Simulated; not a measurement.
CH3FGaNO, SMILES `[F][Ga]1[NH]C[O]1` from Hartree–Fock to CCSD(T)

```
atom    x (Å)    y (Å)    z (Å)
  F1   3.1068   0.1534   0.1218
 Ga2   1.3863   0.0572   0.0093
  N3  -0.2161   0.4942   0.7765
  C4  -0.8797  -0.1297  -0.3758
  O5   0.1864  -0.4602  -1.2537
  H6  -0.5896   0.3316   1.6987
  H7  -1.4468  -1.0279  -0.0985
  H8  -1.5474   0.5815  -0.8783
```

Total charge 0; spin multiplicity 1. Correlated methods include outer-core shells of Ga, which these sets cover unevenly. Scalar relativity is left out up to krypton. The geometry is a stationary point of PBE0-D4/def2-TZVP. Frozen core, restricted reference, the Gaussian-basis code of the program.

```
     basis      HF (Eh)  MP2 corr.
  def2-SVP  -2191.18290   -0.88327
def2-TZVPP  -2191.76617   -1.08407
def2-QZVPP  -2191.81938   -1.39926
```

Task: Estimate the CCSD correlation energy and the (T) correction in each basis where they were run (hartree).

Result: 
```tsv
basis	CCSD corr.	(T)
def2-SVP	-0.89068	-0.02586
def2-TZVPP	-1.08391	-0.04396
```

Wall times of runs on this molecule (8 atoms): PBE0-D4/def2-SVP single point, 1 s; CCSD(T)/def2-SVP single point, 5.5 s; PBE0-D4/def2-TZVP relaxation, 29 s; CCSD(T)/def2-TZVPP single point, 89 s. They ran on 4 threads of AMD EPYC 7B13. The hosts were shared with other jobs. The program was a development build.
